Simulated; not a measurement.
## Ligand exchange: C2H6SZn + C4H10S → CH4S2Zn + C5H12

Gas-phase species: C2H6SZn `C[S][Zn][CH3]`, singlet; C4H10S (1-butanethiol) `CCCCS`, singlet; CH4S2Zn `C[S][Zn][SH]`, singlet; C5H12 (pentane) `CCCCC`, singlet. The partners trade CH3 for SH: Zn–CH3 and C–SH bonds give way to Zn–SH and C–CH3.

Shapes, held fixed at every level: PBE0-D4/def2-TZVP. Flexible molecules stand in one conformer, not always the lowest. Programs: an electronic-structure code. Electronic energies: no zero-point or thermal term.

| level | kind | ΔE (kJ/mol) |
| --- | --- | --- |
| HF/def2-SVP | Hartree–Fock | -135.5 |
| PBE-D4/def2-TZVPP | GGA | -106.1 |
| r2SCAN-D4/def2-TZVPP | meta-GGA | -112.6 |
| PBE0-D4/def2-TZVPP | global hybrid | -113.1 |
| r2SCAN0-D4/def2-TZVPP | global hybrid | -117.3 |
| wB97X-V/def2-TZVPP | range-separated hybrid | -112.2 |
| wB97M-V/def2-TZVPP | range-separated hybrid | -111.1 |

wB97M-V/def2-TZVPP gives ΔE = -111.1 kJ/mol; the levels span -135.5 to -106.1. The median of the levels is -112.6. No measured value is set beside it here. Relativity is left out for Zn.

Cost: 30 timed runs behind this (inputs of 8 to 17 atoms) took 2.1 s to 4.7 min of wall time each (median 6.5 s), on 2 to 4 threads of various AMD EPYC and Arm Neoverse processors (where recorded), plus one NVIDIA H100 GPU for 7 of the runs. Some hosts and some GPUs were shared with other jobs. The program was a development build.
